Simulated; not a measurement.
Consider the redistribution: `CO[SiH](F)OC` + `[NH2][W](=[O])([F])=[S]` → `CO[SiH](N)F` + `C[O][W](=[O])([F])=[S]`.

Computed with an electronic-structure code on PBE0-D4/def2-TZVP structures; ΔE is electronic, products minus reactants. CCSD(T)/CBS is the MP2 limit (def2-TZVPP, def2-QZVPP) plus CCSD(T) − MP2 in def2-TZVPP, frozen cores. Functionals use def2-TZVPP. def2 core potentials past Kr. For W outer-core shells are correlated without core-valence functions, which leaves a few kJ/mol of doubt a bond. One conformer a species, not always the lowest.

```json
{"species": "`CO[SiH](F)OC`", "CAM-B3LYP energy (Eh)": "-620.40747"}
{"species": "`[NH2][W](=[O])([F])=[S]`", "CAM-B3LYP energy (Eh)": "-696.52250"}
{"species": "`CO[SiH](N)F`", "CAM-B3LYP energy (Eh)": "-561.22220"}
{"species": "`C[O][W](=[O])([F])=[S]`", "CAM-B3LYP energy (Eh)": "-755.70312"}
```

Problem. Work out ΔE.

Solution. ΔE = (-561.22220) + (-755.70312) − (-620.40747) − (-696.52250) = 0.00465 Eh = +2.9 kcal/mol. CCSD(T)/CBS gives +3.8 kcal/mol.

Largest T1 diagnostic among the species: 0.022, so the coupled-cluster value is less sure than usual.

From PBE to PBE0 (25 % exact exchange), in def2-TZVPP and without D4, ΔE moves by +0.8 kcal/mol. Leaving LDA and LC-ωPBE aside and taking each functional with its dispersion term where it has one, the values, not all of them listed here, spread over 1.5 kcal/mol, from B97M-V to BHLYP-D4. At CCSD(T), def2-SVP lies −1.4 kcal/mol from the extrapolated value and def2-TZVPP −0.2 kcal/mol.

Wall times of runs on species here (7 to 13 atoms): PBE0-D4/def2-TZVPP single point (4 runs), 1.5 to 5.5 s each on 2 to 4 threads, plus one NVIDIA H100 GPU for one of the runs; PBE0-D4/def2-TZVP vibrational analysis (3 runs), 87 s to 3.5 min each on 2 to 4 threads. The processor was Arm Neoverse V1 (where recorded). Some hosts and some GPUs were shared, so the times are rough. The program was a development build.
